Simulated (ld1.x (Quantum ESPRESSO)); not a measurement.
# LDA (PZ) PAW dataset for Pa (Z = 91), scalar-relativistic all-electron reference.

```json
{"Element": "protactinium", "Generator": "ld1.x (Quantum ESPRESSO) 7.5", "Type": "PAW", "Functional": "LDA (PZ)", "Relativity": "scalar-relativistic", "Frozen core": "[Rn]", "Valence charge": "5", "Reference configuration": "5f2 6d1 7s1 7p1", "Partial waves": "7s (bound): rcut 2.30, rcutus 3.10 bohr; 7s channel at 1.45 Ry: rcut 2.30, rcutus 3.10 bohr; 7p (bound): rcut 3.10, rcutus 3.55 bohr; 7p channel at 5.15 Ry: rcut 3.10, rcutus 3.55 bohr; 6d (bound): rcut 3.25, rcutus 4.55 bohr; 6d channel at 0.7 Ry: rcut 3.25, rcutus 4.55 bohr; 5f (bound): rcut 1.45, rcutus 1.75 bohr; 5f channel at 3.95 Ry: rcut 1.45, rcutus 1.75 bohr", "Local potential": "all-electron potential smoothed inside 3.80 bohr (lloc = -1)", "Core correction": "Bessel-smoothed model core inside 1.50 bohr", "Augmentation charge": "BESSEL, radius 1.45 bohr"}
```

Task: Does this generation succeed?

Result: No. ld1.x (Quantum ESPRESSO) 7.5 stopped with "new_paw_hamiltonian: negative rho": the spherical valence density built from the smooth waves and the augmentation charge turned negative at some radius.

Time and hardware: the calculation behind this lasted 0.29 s of wall time on one thread (processor not recorded).
